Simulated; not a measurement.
Species: Sb+. Configuration: [Kr] 4d10 5s2 5p2.

Method: scalar-relativistic Kohn-Sham, PBE, spin-polarised, spherical densities, finite nucleus; open shells are filled with parallel spins first (spin-orbit coupling, left out, can overturn this in heavy ions); Fermi nuclear charge, rms radius 4.6802 fm; computed with a radial shooting solver on a logarithmic mesh with Libxc functionals.

Energy parts (eV):
part                       energy
total                 -176356.772
kinetic                184440.119
electron-nucleus      -426104.474
Hartree                 69930.790
exchange-correlation    -4623.207

Orbitals (lengths in bohr, moments of r in powers of bohr):
| orbital | occ. | eigenvalue (eV) | <1/r> |
|---|---|---|---|
| 1s up | 1 | -30312.22 | 54.32 |
| 1s down | 1 | -30312.17 | 54.32 |
| 2s up | 1 | -4619.857 | 12.41 |
| 2s down | 1 | -4619.840 | 12.41 |
| 2p up | 3 | -4148.477 | 11.92 |
| 2p down | 3 | -4148.440 | 11.92 |
| 3s up | 1 | -912.5366 | 4.423 |
| 3s down | 1 | -912.4960 | 4.423 |
| 3p up | 3 | -758.8581 | 4.209 |
| 3p down | 3 | -758.8115 | 4.209 |
| 3d up | 5 | -524.3255 | 3.976 |
| 3d down | 5 | -524.2824 | 3.976 |
| 4s up | 1 | -157.2873 | 1.758 |
| 4s down | 1 | -157.1874 | 1.758 |
| 4p up | 3 | -110.2521 | 1.600 |
| 4p down | 3 | -110.1441 | 1.601 |
| 4d up | 5 | -42.0055 | 1.292 |
| 4d down | 5 | -41.7777 | 1.298 |
| 5s up | 1 | -21.2336 | 0.5956 |
| 5s down | 1 | -19.7540 | 0.6027 |
| 5p up | 2 | -12.6247 | 0.4792 |
| 5p down | 0 | -11.0462 | 0.4773 |

The highest occupied level is 5p up at -12.625 eV. For comparison, the ionisation energy in NIST's Atomic Spectra Database is 16.63 eV (measured). In exact Kohn-Sham theory the highest level is minus the ionisation energy, but local and semilocal functionals leave it too shallow, through self-interaction and a potential that decays too fast; potentials with the right tail come closer. The density falls to 0.001 e/bohr^3 at r = 4.26 bohr.

Timing: the run behind this took 0.29 s on one thread (processor not recorded).
